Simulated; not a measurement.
**Molecular dynamics of Ge₂H₆**

Input:

```yaml
crystal:
  periodic: [false, false, false]
  atoms:
    - { symbol: Ge, position_ang: [0.004555, 0.024999, -0.012595] }
    - { symbol: H, position_ang: [0.487441, 0.165022, 1.42136] }
    - { symbol: H, position_ang: [1.038234, 0.317393, -1.10409] }
    - { symbol: H, position_ang: [-0.944437, 1.217235, -0.113263] }
    - { symbol: Ge, position_ang: [-1.158608, -1.946906, -0.824309] }
    - { symbol: H, position_ang: [-2.211975, -2.09297, 0.314548] }
    - { symbol: H, position_ang: [-1.907836, -1.748268, -2.206489] }
    - { symbol: H, position_ang: [-0.429359, -3.334878, -0.677752] }
basis:
  gaussian: { orbitals: def2-SVP }
hamiltonian:
  xc: hf
md:
  timestep: 0.5
  n_steps: 100
  ensemble: nvt_langevin
  temperature: 100.0
  initial_velocities: maxwell_boltzmann
  seed: 222681
  friction: 0.02
```

Command:

```bash
$ dft run input.yaml --threads 1 --pin off --max-ram 2048MiB --backend cpu --events-out ev --progress --plain --runs-dir out
```

It goes on from the last frame of an earlier run, with new velocities.

Output, in part (one step line in 2, the closing report, with atoms numbered from 0):

```
md step     0: t =     0.00 fs  T =    87.5 K  F+E_penalty+E_count = -113027.26898744 eV  E_kin = 0.090482 eV  (26 SCF iters)
md step     2: t =     1.00 fs  T =   112.3 K  F+E_penalty+E_count = -113027.28267441 eV  E_kin = 0.116079 eV  (22 SCF iters)
md step     4: t =     2.00 fs  T =   134.8 K  F+E_penalty+E_count = -113027.31024446 eV  E_kin = 0.139411 eV  (21 SCF iters)
md step     6: t =     3.00 fs  T =   166.2 K  F+E_penalty+E_count = -113027.34418387 eV  E_kin = 0.171890 eV  (21 SCF iters)
md step     8: t =     4.00 fs  T =   204.4 K  F+E_penalty+E_count = -113027.37586733 eV  E_kin = 0.211417 eV  (22 SCF iters)
md step    10: t =     5.00 fs  T =   220.2 K  F+E_penalty+E_count = -113027.40019544 eV  E_kin = 0.227697 eV  (22 SCF iters)
md step    12: t =     6.00 fs  T =   218.6 K  F+E_penalty+E_count = -113027.42079175 eV  E_kin = 0.226039 eV  (22 SCF iters)
md step    14: t =     7.00 fs  T =   218.7 K  F+E_penalty+E_count = -113027.44504648 eV  E_kin = 0.226157 eV  (21 SCF iters)
md step    16: t =     8.00 fs  T =   223.0 K  F+E_penalty+E_count = -113027.47021333 eV  E_kin = 0.230601 eV  (22 SCF iters)
md step    18: t =     9.00 fs  T =   256.6 K  F+E_penalty+E_count = -113027.49439461 eV  E_kin = 0.265392 eV  (22 SCF iters)
md step    20: t =    10.00 fs  T =   267.4 K  F+E_penalty+E_count = -113027.52116566 eV  E_kin = 0.276484 eV  (22 SCF iters)
md step    22: t =    11.00 fs  T =   290.9 K  F+E_penalty+E_count = -113027.53974568 eV  E_kin = 0.300792 eV  (22 SCF iters)
md step    24: t =    12.00 fs  T =   282.0 K  F+E_penalty+E_count = -113027.54742892 eV  E_kin = 0.291586 eV  (22 SCF iters)
md step    26: t =    13.00 fs  T =   247.9 K  F+E_penalty+E_count = -113027.54779637 eV  E_kin = 0.256390 eV  (22 SCF iters)
md step    28: t =    14.00 fs  T =   254.0 K  F+E_penalty+E_count = -113027.54985594 eV  E_kin = 0.262696 eV  (22 SCF iters)
md step    30: t =    15.00 fs  T =   268.3 K  F+E_penalty+E_count = -113027.55206522 eV  E_kin = 0.277426 eV  (22 SCF iters)
md step    32: t =    16.00 fs  T =   248.2 K  F+E_penalty+E_count = -113027.55458776 eV  E_kin = 0.256616 eV  (22 SCF iters)
md step    34: t =    17.00 fs  T =   232.4 K  F+E_penalty+E_count = -113027.55926879 eV  E_kin = 0.240366 eV  (22 SCF iters)
md step    36: t =    18.00 fs  T =   227.0 K  F+E_penalty+E_count = -113027.56262876 eV  E_kin = 0.234691 eV  (22 SCF iters)
md step    38: t =    19.00 fs  T =   210.7 K  F+E_penalty+E_count = -113027.56524254 eV  E_kin = 0.217868 eV  (22 SCF iters)
md step    40: t =    20.00 fs  T =   187.5 K  F+E_penalty+E_count = -113027.56647012 eV  E_kin = 0.193900 eV  (22 SCF iters)
md step    42: t =    21.00 fs  T =   190.4 K  F+E_penalty+E_count = -113027.56303295 eV  E_kin = 0.196938 eV  (22 SCF iters)
md step    44: t =    22.00 fs  T =   195.7 K  F+E_penalty+E_count = -113027.55316195 eV  E_kin = 0.202392 eV  (22 SCF iters)
md step    46: t =    23.00 fs  T =   196.2 K  F+E_penalty+E_count = -113027.53973176 eV  E_kin = 0.202863 eV  (22 SCF iters)
md step    48: t =    24.00 fs  T =   169.3 K  F+E_penalty+E_count = -113027.52819102 eV  E_kin = 0.175056 eV  (27 SCF iters)
md step    50: t =    25.00 fs  T =   152.3 K  F+E_penalty+E_count = -113027.52586585 eV  E_kin = 0.157443 eV  (22 SCF iters)
md step    52: t =    26.00 fs  T =   169.6 K  F+E_penalty+E_count = -113027.52588073 eV  E_kin = 0.175356 eV  (22 SCF iters)
md step    54: t =    27.00 fs  T =   136.7 K  F+E_penalty+E_count = -113027.51816931 eV  E_kin = 0.141333 eV  (21 SCF iters)
md step    56: t =    28.00 fs  T =   125.3 K  F+E_penalty+E_count = -113027.50338581 eV  E_kin = 0.129573 eV  (22 SCF iters)
md step    58: t =    29.00 fs  T =   109.0 K  F+E_penalty+E_count = -113027.48751156 eV  E_kin = 0.112758 eV  (22 SCF iters)
md step    60: t =    30.00 fs  T =   106.5 K  F+E_penalty+E_count = -113027.47540370 eV  E_kin = 0.110143 eV  (22 SCF iters)
md step    62: t =    31.00 fs  T =    93.5 K  F+E_penalty+E_count = -113027.47255984 eV  E_kin = 0.096653 eV  (22 SCF iters)
md step    64: t =    32.00 fs  T =    93.7 K  F+E_penalty+E_count = -113027.47692261 eV  E_kin = 0.096865 eV  (22 SCF iters)
md step    66: t =    33.00 fs  T =   102.7 K  F+E_penalty+E_count = -113027.48961697 eV  E_kin = 0.106249 eV  (22 SCF iters)
md step    68: t =    34.00 fs  T =   129.6 K  F+E_penalty+E_count = -113027.50852702 eV  E_kin = 0.134052 eV  (22 SCF iters)
md step    70: t =    35.00 fs  T =   156.0 K  F+E_penalty+E_count = -113027.52599271 eV  E_kin = 0.161273 eV  (22 SCF iters)
md step    72: t =    36.00 fs  T =   169.6 K  F+E_penalty+E_count = -113027.53943662 eV  E_kin = 0.175398 eV  (22 SCF iters)
md step    74: t =    37.00 fs  T =   171.6 K  F+E_penalty+E_count = -113027.55043463 eV  E_kin = 0.177480 eV  (21 SCF iters)
md step    76: t =    38.00 fs  T =   201.2 K  F+E_penalty+E_count = -113027.56460227 eV  E_kin = 0.208099 eV  (21 SCF iters)
md step    78: t =    39.00 fs  T =   210.6 K  F+E_penalty+E_count = -113027.57896167 eV  E_kin = 0.217749 eV  (22 SCF iters)
md step    80: t =    40.00 fs  T =   201.7 K  F+E_penalty+E_count = -113027.58666231 eV  E_kin = 0.208612 eV  (21 SCF iters)
md step    82: t =    41.00 fs  T =   206.5 K  F+E_penalty+E_count = -113027.58931046 eV  E_kin = 0.213535 eV  (29 SCF iters)
md step    84: t =    42.00 fs  T =   190.5 K  F+E_penalty+E_count = -113027.58693656 eV  E_kin = 0.196965 eV  (29 SCF iters)
md step    86: t =    43.00 fs  T =   174.9 K  F+E_penalty+E_count = -113027.57743533 eV  E_kin = 0.180844 eV  (29 SCF iters)
md step    88: t =    44.00 fs  T =   158.5 K  F+E_penalty+E_count = -113027.56362547 eV  E_kin = 0.163907 eV  (29 SCF iters)
md step    90: t =    45.00 fs  T =   135.1 K  F+E_penalty+E_count = -113027.54723721 eV  E_kin = 0.139665 eV  (29 SCF iters)
md step    92: t =    46.00 fs  T =   138.5 K  F+E_penalty+E_count = -113027.52964738 eV  E_kin = 0.143222 eV  (29 SCF iters)
md step    94: t =    47.00 fs  T =   125.6 K  F+E_penalty+E_count = -113027.51360673 eV  E_kin = 0.129857 eV  (30 SCF iters)
md step    96: t =    48.00 fs  T =   105.2 K  F+E_penalty+E_count = -113027.50250514 eV  E_kin = 0.108778 eV  (23 SCF iters)
md step    98: t =    49.00 fs  T =    88.3 K  F+E_penalty+E_count = -113027.49851613 eV  E_kin = 0.091318 eV  (24 SCF iters)
md step   100: t =    50.00 fs  T =    89.1 K  F+E_penalty+E_count = -113027.49824587 eV  E_kin = 0.092092 eV  (30 SCF iters)
Total energy: -113027.49824587 eV, -4153.6839477457 hartree
Atom 0 at     0.081103     0.014275    -0.059899 Å, force     0.613755    -0.785418    -0.849444 eV/Å
Atom 1 at     0.681355    -0.173994     1.341296 Å, force    -0.319938    -0.014251     0.093567 eV/Å
Atom 2 at     1.325266    -0.069515    -1.003283 Å, force    -0.272921     0.242999     0.162010 eV/Å
Atom 3 at    -0.573043     1.366247    -0.226490 Å, force    -0.207474     0.360449     0.078342 eV/Å
Atom 4 at    -1.242521    -1.967722    -0.846058 Å, force     0.598347     0.514625     0.971965 eV/Å
Atom 5 at    -2.302985    -2.273057     0.224707 Å, force    -0.066115    -0.196858    -0.215437 eV/Å
Atom 6 at    -1.845504    -1.855032    -2.235353 Å, force    -0.093339     0.094252    -0.155952 eV/Å
Atom 7 at    -0.119723    -3.019675    -0.826978 Å, force    -0.252315    -0.215798    -0.085051 eV/Å
Dipole moment:    -0.125548    -0.007812    -0.011316 e Å
```

All steps were run. The mean temperature of the second half is 44 % above the set value. A run of 0.05 ps of so small a system gives no equilibrium averages.

The same pairs are bonded in the first frame and the last. Pairs count as bonded within 1.25 times the sum of covalent radii (0.12 Å more for H–H).

Last frame:

```xyz
8
Properties=species:S:1:pos:R:3
Ge 0.081 0.014 -0.060
H 0.681 -0.174 1.341
H 1.325 -0.070 -1.003
H -0.573 1.366 -0.227
Ge -1.242 -1.968 -0.846
H -2.303 -2.273 0.225
H -1.845 -1.855 -2.235
H -0.120 -3.020 -0.827
```

Run time: 3.7 min on 1 thread of Intel(R) Xeon(R) Platinum 8375C CPU @ 2.90GHz (Ice Lake), with other jobs on the host, peak memory 0.22 GiB.
